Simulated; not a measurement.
Reactions of C$_{2}$H$_{8}$BSb (`[BH2][Sb]([CH3])[CH3]`).

Calculated with an electronic-structure code (gas phase, PBE0-D4/def2-TZVP geometries, no zero-point term in ΔE). CBS: MP2 limit from def2 TZ/QZ plus the TZ coupled-cluster correction, frozen cores. This one scheme is used for every species. Functionals use def2-TZVPP. def2 core potentials past Kr. For Ga, Ge, Sb outer-core shells are correlated without core-valence functions, which leaves a few kJ/mol of doubt a bond. Scalar relativity is left out up to krypton. One conformer a species, not always the lowest. Close contacts that the SMILES don't draw, and that count in the energies: O···B 1.76 Å in `BC(C)CO`.

| reaction | HF/CBS(def2) (eV) | ωB97X-V (eV) | PBE-D4 (eV) |
| --- | --- | --- | --- |
| `[BH2][Sb]([CH3])[CH3]` + `CCCO` → `BC(C)CO` + `[CH3][SbH][CH3]` | 0.29 | -0.05 | -0.05 |
| `[BH2][Sb]([CH3])[CH3]` + `N#CO` → `BOC#N` + `[CH3][SbH][CH3]` | -1.48 | -1.30 | -1.17 |
| `[BH2][Sb]([CH3])[CH3]` + `S[CH2][GeH3]` → `BS[CH2][GeH3]` + `[CH3][SbH][CH3]` | -1.02 | -1.11 | -1.14 |
| `[BH2][Sb]([CH3])[CH3]` + `N[Si](O)(F)Cl` → `CO[Si](N)(F)Cl` + `[BH2][SbH][CH3]` | 0.52 | 0.64 | 0.72 |
| `[BH2][Sb]([CH3])[CH3]` + `NCS` → `BSCN` + `[CH3][SbH][CH3]` | -1.05 | -1.11 | -1.12 |
| `[BH2][Sb]([CH3])[CH3]` + NH₃ → `BN` + `[CH3][SbH][CH3]` | -1.57 | -1.53 | -1.47 |
| `[BH2][Sb]([CH3])[CH3]` + `[CH2]1[S][GaH]1` → `C[CH]1[S][GaH]1` + `[BH2][SbH][CH3]` | 0.11 | 0.12 | 0.11 |
| `[BH2][Sb]([CH3])[CH3]` + `N[SiH](F)F` → `BN[SiH](F)F` + `[CH3][SbH][CH3]` | -1.43 | -1.39 | -1.32 |

Task: Give the CCSD(T)/CBS values in the same order. (An estimate is asked.)

Result: Computed: 0.05, -1.24, -1.06, 0.79, -1.05, -1.42, 0.17, -1.32 eV.

Largest T1 diagnostic: 0.016, for `BOC#N`.

Wall times of runs on species here (4 to 14 atoms): PBE-D4/def2-TZVPP single point (19 runs), 0.7 to 4.7 s each; wB97X-V/def2-TZVPP single point (19 runs), 1.8 to 16 s each; PBE0-D4/def2-TZVP relaxation (19 runs), 2.4 to 71 s each; PBE0-D4/def2-TZVP vibrational analysis (16 runs), 7.5 s to 4.5 min each. They ran on 2 to 4 threads of various AMD EPYC, Arm Neoverse and Intel Xeon processors (where recorded). Some hosts were shared with other jobs. The program was a development build.
